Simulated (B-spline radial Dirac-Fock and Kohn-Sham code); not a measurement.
# The free mendelevium atom: differential elastic cross section for electrons at 100 keV

The computed values come from an atomic code on a B-spline grid: relativistic (Dirac) partial waves in the static field of the Dirac-Fock atom with Furness-McCarthy exchange, without polarisation or absorption potentials.

```
θ (°)  dσ/dΩ (Å²/sr)  Sherman function
    0            289             0.000
  0.5            142             0.000
    1           57.4             0.000
    2           14.2             0.000
    4           1.93             0.000
    8          0.217             0.000
   12         0.0580            -0.001
   16         0.0225            -0.001
   24        0.00539             0.007
   32        0.00192             0.036
   45       0.000593             0.096
   60       0.000255             0.066
   75       0.000152            -0.106
   90       0.000107            -0.328
  105       8.39e-05            -0.508
  120       7.05e-05            -0.590
  135       6.26e-05            -0.559
  150       5.82e-05            -0.429
  165       5.60e-05            -0.231
  180       5.53e-05             0.000
```

Problem. What integrated cross sections go with this distribution?

Solution. The total elastic cross section is 0.296 Å², the first transport cross section 0.00222 Å² and the second, weighted with (3/2) sin²θ, 0.00453 Å². The mean deflection is ⟨1 − cos θ⟩ = 0.00752, and 0.16 % of the collisions scatter beyond 90°.
